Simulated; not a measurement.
Geometry (Å), basis def2-TZVP:
```xyz
2

B      0.00000     0.00000    -0.20551
H      0.00000     0.00000     1.02757
```

Output of a run of the program:

```
WARN dft: RAYON_NUM_THREADS=1 ignored (pool sized by the plan → 1); use --threads N
Functional definition: PBE
integrals: 0.00 GiB planned
213 factors; their error is unknown
mean field: 0.06 GiB planned
mean field evaluation 1: about -686.3978 eV, gradient 9.6e0 eV
mean field evaluation 2: about -686.6876 eV, gradient 4.8e0 eV
mean field evaluation 4: about -686.7894 eV, gradient 1.3e-1 eV
mean field evaluation 8: about -686.7842 eV, gradient 1.3e-2 eV
mean field -686.78419302 eV, -25.2388535743 hartree, gradient 6.7e-5 eV, S^2 0.000000; 0 other end points of the search recorded, 0 dependent functions left out
the calculation of the forces begins
reference -686.78422121 eV, -25.2388546105 hartree; 3, 3 occupied and 34, 34 virtual orbitals, 213 factors
relax step   1: F+E_penalty+E_count = -686.78419302 eV  Δ(F+E_penalty+E_count) = +0.000e0 eV  max|allowed force component| = 3.446e-1 eV/Å  Δτ_max = 0.0000 Å  (20 SCF iters, accepted)
these checks for a lower state are left out or cut short: starts, cluster_reference, orbital_swaps, neighbouring_geometries, increment
integrals: 0.00 GiB planned
213 factors; their error is unknown
mean field: 0.06 GiB planned
mean field evaluation 16: about -686.7869 eV, gradient 1.1e-1 eV
mean field -686.78696668 eV, -25.2389555045 hartree, gradient 2.3e-5 eV, S^2 0.000000; 0 other end points of the search recorded, 0 dependent functions left out
the calculation of the forces begins
reference -686.78699484 eV, -25.2389565396 hartree; 3, 3 occupied and 34, 34 virtual orbitals, 213 factors
relax step   2: F+E_penalty+E_count = -686.78696668 eV  Δ(F+E_penalty+E_count) = -2.774e-3 eV  max|allowed force component| = 1.289e-1 eV/Å  Δτ_max = 0.0059 Å  (24 SCF iters, accepted)
these checks for a lower state are left out or cut short: starts, cluster_reference, orbital_swaps, neighbouring_geometries, increment
integrals: 0.00 GiB planned
213 factors; their error is unknown
mean field: 0.06 GiB planned
mean field -686.78743959 eV, -25.2389728838 hartree, gradient 2.4e-5 eV, S^2 0.000000; 0 other end points of the search recorded, 0 dependent functions left out
the calculation of the forces begins
reference -686.78746774 eV, -25.2389739181 hartree; 3, 3 occupied and 34, 34 virtual orbitals, 213 factors
relax step   3: F+E_penalty+E_count = -686.78743959 eV  Δ(F+E_penalty+E_count) = -4.729e-4 eV  max|allowed force component| = 3.490e-3 eV/Å  Δτ_max = 0.0036 Å  (25 SCF iters, accepted)
these checks for a lower state are left out or cut short: starts, cluster_reference, orbital_swaps, neighbouring_geometries, increment
integrals: 0.00 GiB planned
213 factors; their error is unknown
mean field: 0.06 GiB planned
mean field evaluation 32: about -686.7874 eV, gradient 4.4e-6 eV
mean field -686.78743995 eV, -25.2389728969 hartree, gradient 4.3e-6 eV, S^2 0.000000; 0 other end points of the search recorded, 0 dependent functions left out
the calculation of the forces begins
reference -686.78746809 eV, -25.2389739312 hartree; 3, 3 occupied and 34, 34 virtual orbitals, 213 factors
relax step   4: F+E_penalty+E_count = -686.78743995 eV  Δ(F+E_penalty+E_count) = -3.561e-7 eV  max|allowed force component| = 2.388e-5 eV/Å  Δτ_max = 0.0001 Å  (16 SCF iters, accepted)
integrals: 0.00 GiB planned
213 factors; their error is unknown
mean field: 0.06 GiB planned
mean field -686.78743995 eV, -25.2389728968 hartree, gradient 1.9e-5 eV, S^2 0.000000; 1 other end points of the search recorded, 0 dependent functions left out
the calculation of the forces begins
reference -686.78746809 eV, -25.2389739312 hartree; 3, 3 occupied and 34, 34 virtual orbitals, 213 factors
Total energy: -686.78746809 eV, -25.2389739312 hartree
Atom 0 at     0.000000     0.000000    -0.215093 Å, force    -0.000000    -0.000000    -0.000024 eV/Å
Atom 1 at    -0.000000    -0.000000     1.037146 Å, force     0.000000     0.000000     0.000024 eV/Å
Dipole moment:     0.000000    -0.000000     0.312585 e Å
```

Problem. Write an input that produces this run.

Solution. Several could match; the one computed here: 
Input:
```yaml
crystal:
  periodic: [false, false, false]
  atoms:
    - {symbol: B, position_ang: [-0.00000000, -0.00000000, -0.20551333]}
    - {symbol: H, position_ang: [0.00000000, 0.00000000, 1.02756663]}
basis:
  gaussian:
    orbitals: def2-TZVP
hamiltonian:
  xc: {name: PBE}
relax: {f_tol: 0.003, max_steps: 100}
```
